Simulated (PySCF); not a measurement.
# How methods differ on the excitation energy of Po⁺

Po⁺ [Xe] 4f14 5d10 6s2 6p3 (4S) → Po⁺ [Xe] 4f14 5d10 6s1 6p3 7s1 (6S), as a difference of total energies. Computed with PySCF 2.14 in aug-cc-pVQZ-PP with one added diffuse shell each of s, p, d, f, g type with ECP60MDF (8s8p6d4f3g, 117 functions), with scalar relativity through the core potential. Correlated levels: valence: 5s2 5p6 5d10 frozen. The calculations carry no spin-orbit coupling.

```tsv
method	excitation energy (cm⁻¹)
UHF	136200
LDA	157990
PBE	154900
PBE0	152710
r2SCAN	153580
B2PLYP	151970
wB97M-V	150990
CAM-B3LYP	156160
MP2 (valence)	143340
SCS-MP2 (valence)	146580
```

Spin-orbit coupling is strong in these open shells (close to jj coupling). The scalar numbers leave it out and a first-order estimate fails, so it can dominate the gap to the real levels.

The promoted electron is Rydberg-like, and one or two diffuse shells describe it only roughly, which tends to raise the upper state.
